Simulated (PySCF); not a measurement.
Shifts of the heteroatoms

Geometry:
| atom | x (Å) | y (Å) | z (Å) |
| --- | --- | --- | --- |
| C1 | 0.426 | -1.792 | -0.095 |
| C2 | 0.057 | -0.335 | 0.005 |
| C3 | -1.224 | 0.044 | 0.123 |
| Si4 | -1.908 | 1.808 | 0.149 |
| C5 | -2.293 | -1.008 | 0.211 |
| F6 | -3.471 | -0.480 | 0.691 |
| C7 | 1.155 | 0.652 | -0.003 |
| C8 | 2.327 | 0.545 | -0.948 |
| C9 | 2.533 | 0.327 | 0.515 |
| H10 | 1.453 | -1.925 | -0.420 |
| H11 | 0.313 | -2.277 | 0.876 |
| H12 | -0.223 | -2.306 | -0.802 |
| H13 | -1.023 | 2.723 | -0.580 |
| H14 | -3.196 | 1.819 | -0.538 |
| H15 | -2.048 | 2.249 | 1.538 |
| H16 | -2.529 | -1.434 | -0.773 |
| H17 | -2.025 | -1.817 | 0.901 |
| H18 | 0.818 | 1.659 | 0.202 |
| H19 | 2.695 | 1.456 | -1.392 |
| H20 | 2.376 | -0.305 | -1.611 |
| H21 | 3.041 | 1.091 | 1.083 |
| H22 | 2.735 | -0.672 | 0.868 |

Equivalent nuclei averaged, non-relativistic Hamiltonian, no solvent model, single conformer. Shielding tensors at PBE0/pcSseg-1 (GIAO); geometry from GFN2-xTB; PySCF 2.14.0 with density-fitted response routines.

Task: Predict the ¹⁹F NMR data.

Result: 
```tsv
atoms	environment	σ (ppm)	δ (ppm)
F6	fluorine on an sp3 carbon	418.6	-217.1
```

Shieldings were converted by a linear fit to measured shifts: ¹⁹F (scatter 6.0 ppm rms, 7.0 ppm with the 5 outliers that the fit left out vs CFCl3, solution or neat liquid, with a term for F on sp3 carbon). Occasional misses reach two or three times the rms, and more in compound classes unlike the fitted ones.

On a 400 MHz spectrometer ¹⁹F resonates near 376.4 MHz, so 1 ppm is 376.4 Hz.

Task: Where does ²⁹Si resonate?

Result: 
| atoms | environment | σ (ppm) | δ (ppm) |
| --- | --- | --- | --- |
| Si4 | silicon bonded to C, 3 H | 440.9 | -82.5 |

Shieldings were converted by a linear fit to measured shifts: ²⁹Si (scatter 8.9 ppm rms, 25.8 ppm with the 6 outliers that the fit left out vs TMS, solution or neat liquid). A few per cent of atoms miss by over 2 rms, more outside the fitted compound classes.

On a 400 MHz spectrometer ²⁹Si resonates near 79.5 MHz, so 1 ppm is 79.5 Hz.

The PBE0/pcSseg-1 NMR shielding run behind this (22 atoms in its input) needed 1.8 min on one thread of Arm Neoverse N1, with a peak memory of 0.99 GiB. The host was shared with other jobs.
